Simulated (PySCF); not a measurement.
Molecule: `InChI=1S/C4H5BF2/c1-2-3-4-5(6)7/h2-4H,1H2/b4-3-`.

Geometry (Å), atoms numbered from 1 in this order:
```xyz
12

C    -2.245    0.460   -0.441
C    -0.942    0.455   -0.165
C    -0.173   -0.762   -0.099
C     1.144   -0.851    0.172
B     2.135    0.292    0.473
F     3.409    0.035    0.725
F     1.851    1.584    0.511
H    -2.814    1.373   -0.488
H    -2.787   -0.453   -0.628
H    -0.418    1.381    0.020
H    -0.734   -1.671   -0.290
H     1.575   -1.845    0.184
```

Frames of a GFN2-xTB Langevin trajectory at 300 K; GIAO PBE0/pcSseg-1 shieldings in PySCF 2.14, gas phase, non-relativistic; equivalent atoms averaged within each frame.

Referencing at the same level of theory: TMS for ¹³C (σref 186.93) and ¹H (σref 31.72); ¹¹B (σref 100.07) vs BF3·OEt2; ¹⁹F (σref 170.95) against CFCl3. The references are static minima.

**Question.** How do the shifts (ppm) fluctuate along the trajectory?

**Answer.** 
```csv
time (fs),C3,C2,C1,C4,B5,F6/F7,H11,H10,H8,H9
optimised geometry,169.3,145.0,135.6,121.7,22.8,-81.6,7.38,7.62,5.96,5.89
250,163.1,150.8,136.1,121.9,23.8,-72.2,7.61,7.17,5.90,5.82
425,175.7,154.3,130.7,127.3,20.8,-78.8,7.78,8.24,5.50,5.85
625,177.2,141.6,140.5,118.6,23.6,-77.8,7.47,7.57,5.82,5.81
800,174.0,152.1,132.1,121.5,24.4,-71.9,8.27,8.19,5.73,5.70
1000,174.0,148.7,133.6,123.7,23.8,-78.8,7.77,7.68,5.39,5.50
mean of frames,172.8,149.5,134.6,122.6,23.3,-75.9,7.78,7.77,5.67,5.73
standard deviation,5.6,4.9,3.9,3.2,1.4,3.5,0.30,0.45,0.22,0.14
```

5 frames give an uncertainty of the mean of about the standard deviation over 2.2 at best, since frames this close in time may not be independent; classical motion lacks zero-point vibration, and the reference would need the same averaging.

Cost: 6 timed runs behind this (PBE0/pcSseg-1 NMR shielding; inputs of 12 atoms) needed 25 to 39 s of wall time each (median 29 s), on one thread (processor not recorded).
